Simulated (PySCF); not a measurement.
A computed series M(CN)2

Computed with PySCF 2.14.0, PBE0, def2-SVP on the ligands, density fitting, scalar-relativistic core potentials, no spin-orbit coupling, vacuum. Each member is relaxed from one template within its symmetry. Distances are means of the shortest metal–ligand contacts, charges and spins Mulliken's; removal energies are rigid, with the ligand's formal charge and no counterpoise, so too large; for an anion taken off a cation in vacuum most of it is the attraction of opposite charges, and multiply charged cations can part far more cheaply with an electron moved from ligand to metal. lcecp potentials hold a fixed number of 4f electrons in the core, out of states, spins and gaps.

```csv
metal,basis on the metal,point group,M–CN (Å),charge on M (e),dipole (D),removal of one CN (eV),"strongest infrared band, degenerate modes summed (cm⁻¹)",unstable modes (below −25 cm⁻¹)
La,lcecp-0-SVP with ECP47,C2v,2.621,1.09,8.31,6.87,305,0
Nd,lcecp-0-SVP with ECP50,C2v,2.563,1.05,7.94,7.02,311,0
Eu,lcecp-0-SVP with ECP53,C2v,2.526,1.04,7.26,7.17,313,0
Yb,lcecp-0-SVP with ECP60,nearly D∞h,2.477,1.00,0.22,7.49,307,0
Pb,def2-SVP with ECP60,C2v,2.281,0.83,6.59,8.01,2300,0
```

Question: What does the calculation give for Dy, lcecp-0-SVP with ECP56?

Answer: point group: C2v, M–CN (Å): 2.496, charge on M (e): 1.02, dipole (D): 6.16, removal of one CN (eV): 7.30, strongest infrared band, degenerate modes summed (cm⁻¹): 313, unstable modes (below −25 cm⁻¹): 0.
```xyz
5

Dy    0.0000    0.0000   -0.0214
C     2.3543    0.0000    0.8084
N     3.5053    0.0000    1.0048
C    -2.3543    0.0000    0.8084
N    -3.5053    0.0000    1.0048
```

From La to Yb the M–CN distance shrinks by 0.14 Å, the lanthanide contraction, and the energy to remove one CN rises by 0.62 eV.

One start shape was tried for each, so a minimum needn't be the lowest isomer. Oxidation states forced by the potential, rare, strongly oxidising or of another configuration in reality: La(CN)2, Nd(CN)2, Dy(CN)2.

Time and hardware: 24 timed runs behind this (inputs of 5 atoms) took 0.4 to 64 s of wall time each (median 16 s), on 2 threads of various Arm Neoverse and Intel Xeon processors. The hosts were shared with other jobs.
